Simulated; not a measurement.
Values are calculated unless marked as measured or tabulated.
Ta17+, 56 electrons, occupied as [Kr] 4d9 4f10 5s1 (not the ground configuration). Code: a radial shooting solver on a logarithmic mesh with Libxc functionals. Model: Dirac Kohn-Sham, exchange-only B88, spin-unpolarised, spherical densities, finite nucleus; open shells are shared between the two j in proportion to 2j + 1; Fermi nuclear charge, rms radius 5.3507 fm.

Unscreened Slater integrals over Kohn-Sham orbitals (hartree). Large and small components are both included.

\begin{tabular}{lr}
integral & value \\ \hline
F0(5s1/2,5s1/2) & 0.97602 \\
F0(5s1/2,4f7/2) & 1.1593 \\
G3(5s1/2,4f7/2) & 0.15768 \\
F0(5s1/2,4f5/2) & 1.1614 \\
G3(5s1/2,4f5/2) & 0.15530 \\
F0(5s1/2,4d5/2) & 1.1699 \\
G2(5s1/2,4d5/2) & 0.13731 \\
F0(4f7/2,4f7/2) & 1.7274 \\
F2(4f7/2,4f7/2) & 0.87785 \\
F4(4f7/2,4f7/2) & 0.56359 \\
F6(4f7/2,4f7/2) & 0.40933 \\
F0(4f7/2,4f5/2) & 1.7350 \\
F2(4f7/2,4f5/2) & 0.88099 \\
F4(4f7/2,4f5/2) & 0.56547 \\
G2(4f7/2,4f5/2) & 0.87721 \\
G4(4f7/2,4f5/2) & 0.56315 \\
G6(4f7/2,4f5/2) & 0.40901 \\
F0(4f7/2,4d5/2) & 1.7451 \\
F2(4f7/2,4d5/2) & 0.87089 \\
F4(4f7/2,4d5/2) & 0.56498 \\
G1(4f7/2,4d5/2) & 0.98937 \\
G3(4f7/2,4d5/2) & 0.64537 \\
G5(4f7/2,4d5/2) & 0.46330 \\
F0(4f5/2,4f5/2) & 1.7426 \\
F2(4f5/2,4f5/2) & 0.88428 \\
F4(4f5/2,4f5/2) & 0.56746 \\
F0(4f5/2,4d5/2) & 1.7526 \\
F2(4f5/2,4d5/2) & 0.87299 \\
F4(4f5/2,4d5/2) & 0.56585 \\
G1(4f5/2,4d5/2) & 0.98733 \\
G3(4f5/2,4d5/2) & 0.64432 \\
G5(4f5/2,4d5/2) & 0.46261 \\
F0(4d5/2,4d5/2) & 1.7819 \\
F2(4d5/2,4d5/2) & 0.91005 \\
F4(4d5/2,4d5/2) & 0.61274 \\
\end{tabular}

Time and hardware: the calculation behind this took 0.17 s of wall time on one thread (processor not recorded).
